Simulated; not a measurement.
Relaxation of InI3 (intended: SMILES [I][In]([I])[I]; every atom displaced at random, sigma 0.10 A). Method: PBE/def2-TZVP with def2 ECPs, restricted.

Input:
```yaml
crystal:
  periodic: [false, false, false]
  atoms:
    - { symbol: In, position_ang: [0.0329, 0.0557, 0.0132] }
    - { symbol: I, position_ang: [2.6374, -0.6182, -0.8169] }
    - { symbol: I, position_ang: [-1.0597, -1.0876, 2.2016] }
    - { symbol: I, position_ang: [-1.6106, 1.6501, -1.3979] }
basis:
  gaussian: { orbitals: def2-TZVP }
hamiltonian:
  xc: pbe
magnetization:
  spin_polarized: false
relax:
  f_tol: 0.004
  max_steps: 150
  escape_saddle: false
```

Output:

```
[...]
integrals: 0.15 GiB planned
1489 factors; their error is unknown
mean field: 0.86 GiB planned
mean field evaluation 1: about -29479.7887 eV, gradient 1.9e1 eV
mean field evaluation 2: about -29478.5140 eV, gradient 3.0e1 eV
mean field evaluation 4: about -29480.6935 eV, gradient 1.5e0 eV
mean field evaluation 8: about -29480.7000 eV, gradient 1.3e-1 eV
mean field evaluation 16: about -29480.6811 eV, gradient 4.0e-4 eV
mean field -29480.68109981 eV, -1083.3950476946 hartree, gradient 1.9e-5 eV, S^2 0.000000; 0 other end points of the search recorded, 0 dependent functions left out
the calculation of the forces begins
reference -29480.68113813 eV, -1083.3950491028 hartree; 48, 48 occupied and 152, 152 virtual orbitals, 1489 factors
relax step   1: F+E_penalty+E_count = -29480.68109981 eV  Δ(F+E_penalty+E_count) = +0.000e0 eV  max|allowed force component| = 9.141e-1 eV/Å  Δτ_max = 0.0000 Å  (29 SCF iters, accepted)
these checks for a lower state are left out or cut short: starts, cluster_reference, orbital_swaps, neighbouring_geometries, increment
integrals: 0.16 GiB planned
1489 factors; their error is unknown
mean field: 0.87 GiB planned
mean field -29480.77893853 eV, -1083.3986432014 hartree, gradient 2.7e-5 eV, S^2 0.000000; 0 other end points of the search recorded, 0 dependent functions left out
the calculation of the forces begins
reference -29480.77897649 eV, -1083.3986445964 hartree; 48, 48 occupied and 152, 152 virtual orbitals, 1489 factors
relax step   2: F+E_penalty+E_count = -29480.77893853 eV  Δ(F+E_penalty+E_count) = -9.784e-2 eV  max|allowed force component| = 4.468e-2 eV/Å  Δτ_max = 0.1606 Å  (29 SCF iters, accepted)
these checks for a lower state are left out or cut short: starts, cluster_reference, orbital_swaps, neighbouring_geometries, increment
integrals: 0.16 GiB planned
1489 factors; their error is unknown
mean field: 0.87 GiB planned
mean field evaluation 32: about -29480.7797 eV, gradient 1.8e-5 eV
mean field -29480.77974879 eV, -1083.3986729778 hartree, gradient 1.8e-5 eV, S^2 0.000000; 0 other end points of the search recorded, 0 dependent functions left out
the calculation of the forces begins
reference -29480.77978675 eV, -1083.3986743729 hartree; 48, 48 occupied and 152, 152 virtual orbitals, 1489 factors
relax step   3: F+E_penalty+E_count = -29480.77974879 eV  Δ(F+E_penalty+E_count) = -8.103e-4 eV  max|allowed force component| = 1.648e-2 eV/Å  Δτ_max = 0.0179 Å  (30 SCF iters, accepted)
these checks for a lower state are left out or cut short: starts, cluster_reference, orbital_swaps, neighbouring_geometries, increment
integrals: 0.16 GiB planned
1489 factors; their error is unknown
mean field: 0.87 GiB planned
mean field -29480.77985179 eV, -1083.3986767629 hartree, gradient 1.8e-5 eV, S^2 0.000000; 0 other end points of the search recorded, 0 dependent functions left out
the calculation of the forces begins
reference -29480.77988975 eV, -1083.3986781580 hartree; 48, 48 occupied and 152, 152 virtual orbitals, 1489 factors
relax step   4: F+E_penalty+E_count = -29480.77985179 eV  Δ(F+E_penalty+E_count) = -1.030e-4 eV  max|allowed force component| = 6.153e-4 eV/Å  Δτ_max = 0.0085 Å  (31 SCF iters, accepted)
integrals: 0.16 GiB planned
1489 factors; their error is unknown
mean field: 0.87 GiB planned
mean field -29480.77985179 eV, -1083.3986767629 hartree, gradient 2.5e-5 eV, S^2 0.000000; 1 other end points of the search recorded, 0 dependent functions left out
the calculation of the forces begins
reference -29480.77988975 eV, -1083.3986781580 hartree; 48, 48 occupied and 152, 152 virtual orbitals, 1489 factors
Total energy: -29480.77988975 eV, -1083.3986781580 hartree
Atom 0 at     0.000347     0.000315     0.000285 Å, force    -0.000590    -0.000615    -0.000313 eV/Å
Atom 1 at     2.491903    -0.554196    -0.779539 Å, force     0.000305     0.000101     0.000185 eV/Å
Atom 2 at    -0.981734    -1.108606     2.220538 Å, force     0.000273     0.000138     0.000152 eV/Å
Atom 3 at    -1.510516     1.662488    -1.441284 Å, force     0.000012     0.000375    -0.000025 eV/Å
Dipole moment:     0.000273     0.000117     0.000131 e Å
```

Vibrations at the relaxed geometry, end of the output:

```
these checks for a lower state are left out or cut short: stability, starts, cluster_reference, orbital_swaps, neighbouring_geometries, increment
integrals: 0.16 GiB planned
1489 factors; their error is unknown
mean field: 0.87 GiB planned
mean field -29480.77985617 eV, -1083.3986769238 hartree, gradient 1.7e-6 eV, S^2 0.000000; 0 other end points of the search recorded, 0 dependent functions left out
the calculation of the forces begins
reference -29480.77989407 eV, -1083.3986783166 hartree; 48, 48 occupied and 152, 152 virtual orbitals, 1489 factors
Total energy: -29480.77990236 eV, -1083.3986786215 hartree
Atom 0 at     0.000347     0.000315     0.000285 Å, force    -0.000844    -0.000542    -0.000263 eV/Å
Atom 1 at     2.491903    -0.554196    -0.779539 Å, force     0.000296     0.000105     0.000188 eV/Å
Atom 2 at    -0.981733    -1.108606     2.220538 Å, force     0.000399     0.000077     0.000163 eV/Å
Atom 3 at    -1.510516     1.662488    -1.441284 Å, force     0.000149     0.000360    -0.000088 eV/Å
Dipole moment:     0.000273     0.000116     0.000131 e Å
Vibrations: 43.95 43.97 61.73 139.27 217.01 217.04 cm⁻¹, zero-point energy 0.044818 eV
```

Outcome: the intended bonds are there; minimum. Bonds are judged by distance (1.2 times the sum of covalent radii, 1.32 for bridging hydrogen, 1.5 where pieces are held stiffly; atoms across a flat four-ring of two O, N, S or halogen bridges, and doubly bridged s-block atoms, are not joined).
